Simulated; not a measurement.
C3H5AlO, SMILES `C[C]1=[C](O)[AlH]1`, relaxed with RKS PBE-D4/def2-SVP in the Gaussian-basis code of the program from a rough embedded geometry. The force threshold is 0.03 eV/Å; the program also tests the step.

Charge 0, multiplicity 1.

Start:

```xyz
10

C    -1.224   -0.570    0.868
C    -0.135   -0.210   -0.054
C     0.861    0.731   -0.393
O     1.562    1.926   -0.151
Al    0.928   -0.785   -1.410
H    -1.771    0.377    1.156
H    -0.879   -1.131    1.700
H    -1.973   -1.192    0.244
H     1.153    2.590    0.589
H     1.477   -1.736   -2.548
```

(1) How much energy does the relaxation release, and in how many steps? (Best estimate.)

(2) Which bonds change most? (Best estimate.)

(3) Give the relaxed structure. (Best estimate.)

Results:

(1) Computed: 98.83 kJ/mol, in 8 steps, 1 of them rejected.

(2) The program gave: O4–H9 from 1.076 to 0.983 Å; C2–Al5 from 1.816 to 1.881 Å; C3–O4 from 1.407 to 1.346 Å; C3–Al5 from 1.826 to 1.882 Å.

(3) The program gave:
```xyz
10

C    -1.112   -0.343    0.839
C    -0.030   -0.348   -0.198
C     0.933    0.621   -0.491
O     1.160    1.829    0.058
Al    1.091   -0.885   -1.610
H    -1.409    0.682    1.162
H    -0.791   -0.888    1.754
H    -2.029   -0.851    0.478
H     0.502    1.980    0.773
H     1.687   -1.798   -2.766
```
